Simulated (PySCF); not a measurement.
Computed shifts of a molecule C2H6ClFOSi, KT2/pcSseg-1 (PySCF), GIAO, gas phase, equivalent atoms averaged, in ppm (number of nuclei): ¹³C: 67.2 (1), 22.0 (1). ²⁹Si: 14.3 (1). ¹⁹F: -188.4 (1). ¹H: 5.72 (1), 4.15 (1), 1.48 (3), 0.07 (1). References: ¹³C against TMS (σ = 185.1 ppm); ¹⁷O against H2O (σ = 330.4 ppm); ²⁹Si against TMS (σ = 361.9 ppm); ¹⁹F against CFCl3 (σ = 127.1 ppm); ³⁵Cl against HCl (σ = 945.4 ppm); ¹H against TMS (σ = 31.47 ppm), references at their B3LYP-D3(BJ)/def2-TZVP geometries, non-relativistic (without spin–orbit terms, shifts of atoms bonded to Cl or Br come out too high). The structure is a stationary point at PBE0-D3(BJ)/def2-SVP. One conformer was computed; it need not be the lowest.

Question: Identify the compound among the candidates.
A) OCC[Si@@H](F)Cl
B) CO[Si@@](C)(F)Cl
C) OC[C@@H](F)[SiH2]Cl
D) C[C@H](O)[Si@H](F)Cl

Answer: D, C[C@H](O)[Si@H](F)Cl
